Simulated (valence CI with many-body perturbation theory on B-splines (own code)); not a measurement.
# E1 line list for Sg91+

Method: configuration interaction combined with many-body perturbation theory (CI+MBPT): five valence electrons over a frozen Dirac-Fock core [Ne], radial functions for each j: 11 s, 11 p, 10 d, 8 f, 5 g, 2 h, with the one-electron correlation potential Σ1 (screened to all orders), the two-electron term Σ2, the three-electron term Σ3, Breit, model QED; selected single and double excitations, second order for the rest, scaled by the run's own slope (own B-spline code, finite nucleus).

No measured spectrum was set against this ion. As an estimate, large intervals hold to a few tenths of a per cent, small ones and those within an open d or f shell to about a per cent. Among the levels kept, up to 3800 cm⁻¹ of a level comes from second order outside the variational space, and about a tenth of that is noise between levels of different J, which matters for small intervals.

Lines 101 to 150 of 573 in falling wavelength, among levels below 421.86 Ry, chosen from the strongest by gf and those to the six lowest levels. Wavelengths and rates use the calculated energies. Electric multipoles are in the length gauge, E1 and E2 with the static RPA response of the core. Weak lines are less certain than strong ones. Lines between different terms over intervals too small for the method are left out, as are lines whose strength nearly cancels. The highest levels of a list are the least certain.

Levels are named by their leading jj configuration (3d3/2^4 stands for four electrons in 3d with j = 3/2), which in mixed levels can hold well under half, so a name can repeat and another be missing. Letters in brackets count levels of one name in rising energy.

```tsv
λ vac (nm)	Upper	Lower	A (s⁻¹)	S (a.u.) with core polarisation	S without
1.527	(3s 3p1/2 3p3/2^2 3d5/2) J=1/2 [c]	(3s 3p1/2 3p3/2^3) J=3/2 [b]	1.26e+12	4.44e-03	4.48e-03
1.527	(3s^2 3p1/2 3p3/2 3d5/2) J=5/2 [a]	(3s^2 3p1/2 3p3/2^2) J=3/2	4.98e+11	5.25e-03	5.30e-03
1.525	(3s 3p1/2^2 3p3/2 3d5/2) J=5/2	(3s 3p1/2^2 3p3/2^2) J=5/2	1.49e+12	1.57e-02	1.58e-02
1.525	(3s^2 3p3/2 3d3/2 3d5/2) J=7/2 [b]	(3s^2 3p3/2^2 3d3/2) J=7/2	1.57e+12	2.20e-02	2.21e-02
1.524	(3s 3p1/2 3p3/2^2 3d5/2) J=5/2 [a]	(3s 3p1/2 3p3/2^3) J=3/2 [a]	4.16e+11	4.36e-03	4.39e-03
1.523	(3s^2 3p1/2^2 3d5/2) J=5/2	(3s^2 3p1/2^2 3p3/2) J=3/2	2.19e+12	2.30e-02	2.31e-02
1.523	(3s 3p1/2^2 3d3/2 3d5/2) J=1/2	(3s 3p1/2^2 3p3/2 3d3/2) J=1/2 [b]	1.41e+12	4.92e-03	4.96e-03
1.522	(3s^2 3p1/2 3d3/2 3d5/2) J=5/2 [a]	(3s^2 3p1/2 3p3/2 3d3/2) J=5/2 [a]	6.02e+11	6.29e-03	6.34e-03
1.521	(3s^2 3p1/2 3d3/2 3d5/2) J=3/2 [b]	(3s^2 3p1/2 3p3/2 3d3/2) J=3/2 [c]	5.36e+11	3.72e-03	3.75e-03
1.521	(3s^2 3p1/2 3p3/2 3d5/2) J=3/2 [b]	(3s^2 3p1/2 3p3/2^2) J=1/2	2.15e+12	1.49e-02	1.50e-02
1.519	(3s^2 3p1/2 3d3/2 3d5/2) J=7/2 [a]	(3s^2 3p1/2 3p3/2 3d3/2) J=5/2 [a]	1.80e+12	2.49e-02	2.51e-02
1.518	(3s 3p1/2^2 3p3/2 3d5/2) J=3/2 [b]	(3s^2 3p1/2 3p3/2 3d3/2) J=1/2 [b]	9.88e+11	6.82e-03	6.87e-03
1.517	(3s^2 3p1/2 3d3/2 3d5/2) J=5/2 [b]	(3s^2 3p1/2 3p3/2 3d3/2) J=3/2 [b]	1.89e+12	1.95e-02	1.97e-02
1.516	(3s 3p1/2 3p3/2^2 3d5/2) J=1/2 [c]	(3s 3p1/2 3p3/2^3) J=1/2	1.47e+12	5.06e-03	5.10e-03
1.515	(3s^2 3p1/2 3d3/2 3d5/2) J=9/2	(3s^2 3p1/2 3p3/2 3d3/2) J=7/2	2.24e+12	3.85e-02	3.88e-02
1.515	(3s^2 3p1/2 3p3/2 3d5/2) J=1/2	(3s^2 3p1/2 3p3/2^2) J=1/2	2.63e+12	9.03e-03	9.10e-03
1.515	(3s 3p1/2^2 3d3/2 3d5/2) J=7/2 [b]	(3s^2 3p1/2 3d3/2^2) J=5/2	7.69e+11	1.06e-02	1.06e-02
1.513	(3s^2 3p1/2 3p3/2 3d5/2) J=5/2 [b]	(3s^2 3p1/2 3p3/2^2) J=5/2	7.37e+11	7.56e-03	7.63e-03
1.513	(3s^2 3p1/2 3d3/2 3d5/2) J=3/2 [a]	(3s^2 3p1/2 3p3/2 3d3/2) J=3/2 [b]	1.12e+12	7.68e-03	7.75e-03
1.513	(3s 3p1/2^2 3d3/2 3d5/2) J=7/2 [a]	(3s 3p1/2^2 3p3/2 3d3/2) J=5/2 [a]	1.75e+12	2.39e-02	2.41e-02
1.511	(3s 3p1/2^2 3d5/2^2) J=7/2	(3s 3p1/2^2 3p3/2 3d5/2) J=7/2 [b]	9.45e+11	1.29e-02	1.30e-02
1.510	(3s 3p1/2^2 3d5/2^2) J=5/2	(3s 3p1/2^2 3p3/2 3d5/2) J=3/2 [a]	4.67e+11	4.77e-03	4.80e-03
1.510	(3s^2 3p3/2 3d3/2 3d5/2) J=3/2 [c]	(3s^2 3p3/2^2 3d3/2) J=3/2 [b]	9.78e+11	6.65e-03	6.71e-03
1.509	(3s^2 3p3/2 3d3/2 3d5/2) J=1/2 [b]	(3s^2 3p3/2^2 3d3/2) J=3/2 [b]	2.03e+12	6.87e-03	6.92e-03
1.508	(3s 3p1/2^2 3d3/2 3d5/2) J=5/2 [a]	(3s 3p1/2^2 3p3/2 3d3/2) J=3/2 [a]	1.76e+12	1.79e-02	1.81e-02
1.508	(3s 3p1/2^2 3p3/2 3d5/2) J=1/2	(3s^2 3p1/2 3p3/2 3d3/2) J=1/2 [a]	1.92e+12	6.48e-03	6.53e-03
1.506	(3s^2 3p1/2 3d3/2 3d5/2) J=3/2 [b]	(3s^2 3p1/2 3p3/2 3d3/2) J=1/2 [c]	1.66e+12	1.12e-02	1.13e-02
1.506	(3s 3p1/2^2 3p3/2 3d5/2) J=7/2 [a]	(3s 3p1/2^2 3p3/2^2) J=5/2	2.33e+12	3.13e-02	3.16e-02
1.504	(3s 3p1/2 3p3/2^2 3d5/2) J=3/2 [a]	(3s 3p1/2 3p3/2^3) J=3/2 [a]	2.04e+12	1.37e-02	1.38e-02
1.504	(3s 3p1/2 3p3/2^2 3d5/2) J=3/2 [d]	(3s 3p1/2 3p3/2^3) J=3/2 [b]	2.61e+12	1.75e-02	1.77e-02
1.503	(3s^2 3p3/2 3d3/2 3d5/2) J=3/2 [b]	(3s^2 3p3/2^2 3d3/2) J=1/2	5.71e+11	3.83e-03	3.86e-03
1.502	(3s 3p1/2^2 3p3/2 3d5/2) J=3/2 [b]	(3s^2 3p1/2 3p3/2 3d3/2) J=1/2 [a]	9.05e+11	6.06e-03	6.11e-03
1.502	(3s 3p1/2^2 3d3/2 3d5/2) J=3/2 [b]	(3s 3p1/2^2 3p3/2 3d3/2) J=3/2 [b]	1.10e+12	7.34e-03	7.40e-03
1.502	(3s^2 3p1/2 3d3/2 3d5/2) J=5/2 [a]	(3s^2 3p1/2 3p3/2 3d3/2) J=3/2 [a]	2.14e+12	2.14e-02	2.16e-02
1.502	(3s 3p1/2 3p3/2^2 3d5/2) J=5/2 [d]	(3s 3p1/2 3p3/2^3) J=5/2	2.25e+12	2.25e-02	2.27e-02
1.502	(3s 3p1/2 3p3/2^2 3d5/2) J=5/2 [b]	(3s 3p1/2 3p3/2^3) J=3/2 [a]	2.06e+12	2.06e-02	2.08e-02
1.501	(3s^2 3p3/2 3d3/2 3d5/2) J=5/2 [d]	(3s^2 3p3/2^2 3d3/2) J=3/2 [b]	2.01e+12	2.01e-02	2.03e-02
1.501	(3s^2 3p1/2 3p3/2 3d5/2) J=7/2 [b]	(3s^2 3p1/2 3p3/2^2) J=5/2	3.72e+12	4.96e-02	5.00e-02
1.498	(3s 3p1/2^2 3d3/2 3d5/2) J=9/2	(3s 3p1/2^2 3p3/2 3d3/2) J=7/2	2.19e+12	3.64e-02	3.66e-02
1.498	(3s^2 3p3/2^2 3d5/2) J=3/2	(3s^2 3p3/2^3) J=3/2	3.61e+12	2.40e-02	2.42e-02
1.497	(3s 3p1/2^2 3d5/2^2) J=5/2	(3s 3p1/2^2 3p3/2 3d5/2) J=7/2 [a]	4.31e+11	4.28e-03	4.32e-03
1.497	(3s^2 3p1/2 3d3/2 3d5/2) J=1/2	(3s^2 3p1/2 3p3/2 3d3/2) J=1/2 [b]	1.78e+12	5.88e-03	5.93e-03
1.496	(3s 3p1/2^2 3d3/2 3d5/2) J=3/2 [a]	(3s 3p1/2^2 3p3/2 3d3/2) J=1/2 [a]	1.59e+12	1.05e-02	1.06e-02
1.495	(3s^2 3p1/2 3d5/2^2) J=1/2	(3s^2 3p1/2 3p3/2 3d5/2) J=1/2	1.57e+12	5.16e-03	5.20e-03
1.495	(3s^2 3p1/2 3d3/2 3d5/2) J=5/2 [b]	(3s^2 3p1/2 3p3/2 3d3/2) J=5/2 [a]	4.50e+11	4.45e-03	4.48e-03
1.494	(3s^2 3p3/2 3d3/2 3d5/2) J=5/2 [c]	(3s^2 3p3/2^2 3d3/2) J=3/2 [a]	2.85e+12	2.81e-02	2.84e-02
1.494	(3s 3p1/2 3p3/2^2 3d5/2) J=7/2 [d]	(3s 3p1/2 3p3/2^3) J=5/2	8.68e+11	1.14e-02	1.15e-02
1.493	(3s 3p1/2 3p3/2^2 3d5/2) J=3/2 [d]	(3s 3p1/2 3p3/2^3) J=1/2	7.33e+11	4.82e-03	4.86e-03
1.491	(3s 3p1/2 3p3/2^2 3d5/2) J=5/2 [f]	(3s 3p1/2 3p3/2^3) J=3/2 [b]	3.54e+12	3.48e-02	3.51e-02
1.490	(3s^2 3p1/2 3d5/2^2) J=9/2	(3s^2 3p1/2 3p3/2 3d5/2) J=9/2	1.18e+12	1.93e-02	1.95e-02
```

The run behind this needed 2.5 min on one thread of Arm Neoverse V2. The host was shared with other jobs, which can slow a run.
